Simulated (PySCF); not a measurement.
An unknown is described by computed data only.

Formula: C4H10O4Si2.

* NMR, other nuclei: isotropic shieldings of nuclei other than C and H, by class: -102 (1 O), 82 (1 O), 173 (1 O), 267 (1 O), 383 (1 Si), 476 (1 Si) ppm [GIAO PBE0/pcSseg-1]
* Rotational structure: rotational constants A, B, C: 1.287, 0.666, 0.556 GHz [GFN2-xTB]
* 13C NMR: chemical shifts (computed TMS as zero) by class: 177.8 (1 C), 149.9 (1 C), 101.5 (1 C), 23.9 (1 C) ppm [GIAO PBE0/pcSseg-1]
* Dipole: 2.51 D [PBE0/pcSseg-1]
* 1H NMR: chemical shifts (computed TMS as zero) by class: 6.70 (1 H), 4.95 (1 H), 4.59 (1 H), 3.51 (3 H), 2.74 (1 H), 2.10 (3 H) ppm [GIAO PBE0/pcSseg-1]

Gas-phase values; electronic properties from PySCF, density fitting. Levels stand in brackets. Geometry: GFN2-xTB, one conformer, isolated molecule. GFN2-xTB frequencies show an imaginary mode (71i cm⁻¹), so this geometry is no minimum at that level. Each NMR value is the plain mean over a class of atoms that symmetry, rotation or inversion makes alike.

Problem. What is the compound? Reason from the data.

Solution. Numbering: `[CH2:1]=[CH:2][O:3][Si@@:4]([OH:5])([SiH3:6])[O:7][C:8]([CH3:9])=[O:10]`. Its formula, C4H10O4Si2, gives 2 degrees of unsaturation: 0 rings and 2 π bonds in the structure found. 4 carbons fall into 4 classes; from least to most shielded: carbonyl carbon [C8] (177.8 ppm), vinylic carbon bearing oxygen [C2] (149.9 ppm), terminal =CH2 carbon [C1] (101.5 ppm), methyl carbon next to a carbonyl [C9] (23.9 ppm). Hydrogen classes from least to most shielded: 1 H on a vinylic carbon bearing oxygen, C2 (6.70 ppm), 1 H on a terminal =CH2 carbon, C1 (4.95 ppm), 1 H on a terminal =CH2 carbon, C1 (4.59 ppm), 3 H on an SiH3 silicon, Si6 (3.51 ppm), 1 H on a silanol oxygen, O5 (2.74 ppm), 3 H on a methyl carbon next to a carbonyl, C9 (2.10 ppm). The other shieldings belong to: -102 ppm, carbonyl oxygen [O10]; 82 ppm, oxygen singly bound to a carbonyl carbon [O7]; 173 ppm, silyl ether oxygen [O3]; 267 ppm, silanol oxygen [O5]; 383 ppm, oxygen-bound silicon [Si4]; 476 ppm, SiH3 silicon [Si6]. The optimised geometry has point group C1 and is an asymmetric top. Structure: `C=CO[Si@@](O)([SiH3])OC(C)=O`. Computed isomers that give other values at the same levels: `C[Si@@]1(COC=O)CO[SiH2]O1` (13C chemical shifts (computed TMS as zero) by class: 170.1 (1 C), 58.1 (1 C), 57.6 (1 C), 3.7 (1 C) ppm). The assignments are read from this structure; whether some other isomer fits the data as well wasn't checked. The mirror image fits equally.

Run times: of two timed runs behind this (PBE0/pcSseg-1 NMR shielding; inputs of 20 atoms), the shorter needed 78 s of wall time and the longer 3 min, on one thread of Arm Neoverse V1 or Intel Xeon at 2.5 GHz. The hosts were shared, so the times are rough.
